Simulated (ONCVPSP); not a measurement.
**astatine (At): excitation energies, all-electron against ONCV**

* Element: astatine (At)
* Generator: ONCVPSP 4.0.1
* Type: optimised norm-conserving Vanderbilt (ONCV)
* Functional: PBE
* Relativity: scalar-relativistic
* Frozen core: [Kr] 4d10 4f14
* Valence charge: 25
* Reference configuration: 5s2 5p6 5d10 6s2 6p3 (charge +2)
* Partial waves: 5s+6s: rc 1.40 bohr, ncon 4, nbas 7, qcut 7.4 1/bohr, 2 projectors; 5p+6p: rc 1.65 bohr, ncon 3, nbas 8, qcut 6.8 1/bohr, 2 projectors; 5d: rc 1.85 bohr, ncon 3, nbas 7, qcut 10.1 1/bohr, 2 projectors, debl 1.5 Ha
* Local potential: polynomial inside 1.15 bohr (lpopt 2, dvloc0 0 Ha)
* Core correction: polynomial model core, fcfact 0.65

In the d channel the program set the typed energies aside and used -2.155, 0.250 Ha.

Energies are relative to the spin-unpolarised reference configuration 5s2 5p6 5d10 6s2 6p3; without spin polarisation the order of configurations can differ from experiment.

```
valence configuration  charge  ΔE all-electron (eV)  error AE − PS (meV)
 5s2 5p6 5d10 6s2 6p5       0               -29.187                  +13
 5s2 5p6 5d10 6s2 6p4      +1               -18.703                 +8.8
 5s2 5p6 5d10 6s2 6p2      +3                27.627                  -14
 5s2 5p6 5d10 6s1 6p5      +1                -5.164                 +2.5
```

Levels in the configuration 5s2 5p6 5d10 6s1 6p5:

```tsv
level	all-electron (eV)	pseudo (eV)
5s	-197.277	-197.313
5p	-127.549	-127.542
5d	-50.181	-50.166
6s	-28.866	-28.874
6p	-15.185	-15.185
```

The ONCVPSP run behind this took 6.3 s of wall time on one thread (processor not recorded).
